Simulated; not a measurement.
System: CH5OSi, charge 0, doublet. CH5OSi (SMILES [CH2]O[SiH3], doublet).
B3LYP-D3(BJ)/def2-TZVP minimum from the program:
```xyz
8

Si     0.9854    -0.1638     0.1729
O     -0.4835     0.0664    -0.5694
C     -1.6477     0.3267     0.0772
H      1.8988    -0.6374    -0.8827
H      1.4729     1.1052     0.7595
H      0.8488    -1.1727     1.2506
H     -2.4991     0.5079    -0.5608
H     -1.7624    -0.0010     1.1038
```
Charge 0, spin multiplicity 2.

Property: atomisation energy (electronic, to ground-state atoms), in kcal/mol. Open shells are spin-unrestricted; no spin-orbit coupling. CBS(X,Y): correlation extrapolated as X^-3, Hartree-Fock from the larger set. A bracket is a step between two methods taken in the basis named. Functionals run without relativity, which enters their misses. Double hybrids freeze cores in their MP2 part. '+ core + X2C': CCSD(T) terms for core correlation (cc-pwCVTZ, 1s frozen past Ne) and scalar relativity (cc-pVTZ-DK). For partners of very few electrons the exact lower level stands in for a higher one.

CCSD(T)/CBS(cc-pV(T+d)Z,cc-pV(Q+d)Z) + [CCSDT(Q) - CCSD(T)]/cc-pV(D+d)Z + core + X2C gives 640.7 kcal/mol.

How far off this value is PBE/def2-TZVPD, in which direction, and which of these levels come nearer: r2SCAN/def2-TZVPD, B3LYP/def2-TZVPD, PBE0/def2-TZVPD, B2PLYP/def2-TZVPD, CCSD(T)/CBS(cc-pV(T+d)Z,cc-pV(Q+d)Z) + core + X2C?

PBE gives 641.3 kcal/mol, 0.6 kcal/mol above it. Differences of the others: r2SCAN/def2-TZVPD 1.0; B3LYP/def2-TZVPD -4.0; PBE0/def2-TZVPD -7.8; B2PLYP/def2-TZVPD -9.3; CCSD(T)/CBS(cc-pV(T+d)Z,cc-pV(Q+d)Z) + core + X2C -0.5 kcal/mol. Nearer than PBE: CCSD(T)/CBS(cc-pV(T+d)Z,cc-pV(Q+d)Z) + core + X2C.
